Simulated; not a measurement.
All-electron atom: neutral iodine in [Kr] 4d10 5s2 5p5. Calculated with a radial shooting solver on a logarithmic mesh with Libxc functionals: Dirac Kohn-Sham, PBE, spin-unpolarised, spherical densities, finite nucleus; open shells fill j = l - 1/2 first; Fermi nuclear charge, rms radius 4.75 fm.

Unscreened Slater integrals over Kohn-Sham orbitals (hartree). Large and small components are both included.

| integral | value |
|---|---|
| F0(5p3/2,5p3/2) | 0.35924 |
| F2(5p3/2,5p3/2) | 0.18934 |
| F0(5p3/2,5p1/2) | 0.36813 |
| G2(5p3/2,5p1/2) | 0.19330 |
| F0(5p3/2,5s1/2) | 0.39894 |
| G1(5p3/2,5s1/2) | 0.25320 |
| F0(5p3/2,4d5/2) | 0.45882 |
| F2(5p3/2,4d5/2) | 0.11590 |
| G1(5p3/2,4d5/2) | 0.034425 |
| G3(5p3/2,4d5/2) | 0.031730 |
| F0(5p1/2,5p1/2) | 0.37782 |
| F0(5p1/2,5s1/2) | 0.41174 |
| G1(5p1/2,5s1/2) | 0.27152 |
| F0(5p1/2,4d5/2) | 0.47985 |
| G3(5p1/2,4d5/2) | 0.036967 |
| F0(5s1/2,5s1/2) | 0.45803 |
| F0(5s1/2,4d5/2) | 0.56423 |
| G2(5s1/2,4d5/2) | 0.067785 |
| F0(4d5/2,4d5/2) | 0.97507 |
| F2(4d5/2,4d5/2) | 0.49310 |
| F4(4d5/2,4d5/2) | 0.32704 |

Timing: the calculation behind this took 0.16 s of wall time on one thread (processor not recorded).
